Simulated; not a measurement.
Kinetic energies: the exact non-interacting value of the Kohn-Sham orbitals and orbital-free approximations, as 100 (|E| - |E exact|)/|E exact|, negative where the magnitude is too small. Species: Rg [Rn] 5f14 6d10 7s1; Ar [Ar]; Ne [Ne]; Rf4+ [Rn] 5f14. All-electron calculation, non-relativistic Kohn-Sham, LDA (Slater exchange, Perdew-Wang correlation), spin-polarised, spherical densities, point nucleus. Program: a radial shooting solver on a logarithmic mesh with Libxc functionals. Every spin shell is full or empty, so the densities are truly spherical. Functionals are evaluated on that one density, not self-consistently.

\begin{tabular}{lrrrr}
functional & Rg & Ar & Ne & Rf4+ \\ \hline
exact (hartree) & 40060.0 & 524.967 & 127.737 & 34319.1 \\
Thomas-Fermi & -4.14 & -7.06 & -8.58 & -4.23 \\
von Weizsacker & -68.33 & -41.70 & -29.97 & -67.62 \\
TF + vW & +27.53 & +51.24 & +61.44 & +28.15 \\
TF + vW/9 & -0.62 & -0.59 & -0.80 & -0.63 \\
TF + vW/5 & +2.19 & +4.60 & +5.42 & +2.25 \\
APBEK & +0.05 & +0.26 & -0.08 & +0.05 \\
Thakkar & -0.86 & -0.12 & -0.26 & -0.84 \\
Pearson & -0.74 & -1.43 & -2.56 & -0.76 \\
LKT & +14.07 & +28.99 & +36.33 & +14.42 \\
PG1 & +10.93 & +23.35 & +29.82 & +11.21 \\
DePristo-Kress & -0.20 & +0.06 & -0.44 & -0.20 \\
Ernzerhof & -0.45 & -0.03 & +0.09 & -0.45 \\
\end{tabular}

Run times: 4 timed runs behind this took 0.07 to 0.27 s of wall time each, on one thread (processor not recorded).
